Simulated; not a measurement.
A set of 12 reactions (ligand exchange), with CCSD(T)/CBS values in kJ/mol:

```csv
reaction,ΔE
`Cl[SiH2]/C=C\[Si](Cl)(Cl)Cl` + `F[Si](S)(Cl)Cl` → `F[Si](Cl)(Cl)S[SiH2]Cl` + `C=C[Si](Cl)(Cl)Cl`,-75.8
`[CH3][Al]([SH])[Br]` + H₂S → `[CH3][Al]([SH])[SH]` + HBr,53.3
`BC=C` + `[SiH3][SiH2]N[SiH2]Cl` → `BN([SiH2][SiH3])[SiH2]Cl` + `C=C`,-98.9
`Cl[SiH2]/C=C\[Si](Cl)(Cl)Cl` + HCl → `Cl[Si](Cl)(Cl)Cl` + `C=C[SiH2]Cl`,-89.9
`BC=C=C=S` + `BNCC=C` → `BN(B)CC=C` + `C=C=C=S`,-78.4
`OBO` + `OBF` → `OBOBF` + H₂O,24.3
`C=C[SiH2][Si](O)(O)F` + NH₃ → `N[Si](O)(O)F` + `C=C[SiH3]`,-84.1
`CO[Si](N)([SiH3])Cl` + `C=CCO` → `C=CCO[SiH3]` + `CO[SiH](N)Cl`,-84.5
`[OH][Ta]([OH])([OH])([OH])[Cl]` + HCl → `[OH][Ta]([OH])([OH])([Cl])[Cl]` + H₂O,-19.9
`[NH2][Zn][AlH][F]` + H–F → `[F][AlH][F]` + `[NH2][ZnH]`,-151.5
`N[Si]F` + HCl → `F[Si]Cl` + NH₃,-22.5
`O[SiH2]SBF` + `[OH][InH2]` → `FB[O][InH2]` + `O[SiH2]S`,-99.5
```

Program: an electronic-structure code. Geometries: PBE0-D4/def2-TZVP. ΔE: electronic, gas phase. CCSD(T)/CBS adds triple-zeta CCSD(T) − MP2 to the extrapolated MP2 energy (def2 sets, frozen cores). Small cases extrapolate CCSD(T) itself. Double bonds are as drawn, so ΔE can hold a change between cis and trans. Functionals use def2-TZVPP. B3LYP here is the variant with VWN-RPA as its local correlation; programs differ in this. def2 core potentials past Kr. For Br, In, Ta outer-core shells are correlated without core-valence functions, which leaves a few kJ/mol of doubt a bond. Scalar relativity is left out up to krypton. Each species was taken in one conformer, which may not be the lowest.

**Question.** Give the mean, mean absolute and largest difference (level minus CCSD(T)/CBS, kJ/mol) for: PBE-D4, B3LYP-D4, ωB97X-V, ωB97M-V, B2PLYP, PBE, r2SCAN, PBE0, HF/def2-TZVPP, MP2/def2-TZVPP, SCS-MP2/def2-TZVPP, CCSD(T)/def2-TZVPP, MP2/def2-QZVPP, HF/CBS(def2). (Estimate.)

**Answer.** Computed: 
| level | mean | mean absolute | largest |
| --- | --- | --- | --- |
| PBE-D4 | 7.7 | 9.8 | 26.4 |
| B3LYP-D4 | 2.0 | 2.9 | 6.4 |
| ωB97X-V | 1.3 | 2.5 | 7.4 |
| ωB97M-V | -0.6 | 2.6 | 5.3 |
| B2PLYP | -0.6 | 4.0 | -8.2 |
| PBE | 7.0 | 9.9 | 23.0 |
| r2SCAN | 0.8 | 3.8 | -7.3 |
| PBE0 | 4.0 | 6.5 | 14.9 |
| HF/def2-TZVPP | -5.9 | 11.5 | -27.3 |
| MP2/def2-TZVPP | -2.2 | 3.6 | -11.4 |
| SCS-MP2/def2-TZVPP | -2.2 | 4.3 | -12.8 |
| CCSD(T)/def2-TZVPP | 0.6 | 2.8 | 5.3 |
| MP2/def2-QZVPP | -2.8 | 3.7 | -9.9 |
| HF/CBS(def2) | -6.9 | 12.1 | -29.9 |

The largest T1 diagnostic in the set is 0.019, for `C=C=C=S` (customary mark 0.02).

CCSD(T)/CBS is a level of theory with its own doubt, and the functionals carry their triple-zeta basis error, so these figures describe this set and don't rank the functionals.

Wall times of runs on species here (2 to 15 atoms): PBE-D4/def2-TZVPP single point (43 runs), 0.2 to 15 s each on 2 to 8 threads, plus one NVIDIA H100 GPU for 6 of the runs; B97M-V/def2-TZVPP single point (35 runs), 0.45 to 25 s each on 2 to 8 threads, plus one NVIDIA H100 GPU for one of the runs; MP2/def2-QZVPP single point (26 runs), 3.6 to 43 s each on 2 to 8 threads, plus one NVIDIA H100 GPU for 6 of the runs; PBE0-D4/def2-TZVP vibrational analysis (33 runs), 0.8 s to 6.3 min each on 2 to 8 threads. They ran on various AMD EPYC, Arm Neoverse and Intel Xeon processors (where recorded). Some hosts and some GPUs were shared, so the times are rough. The program was a development build.
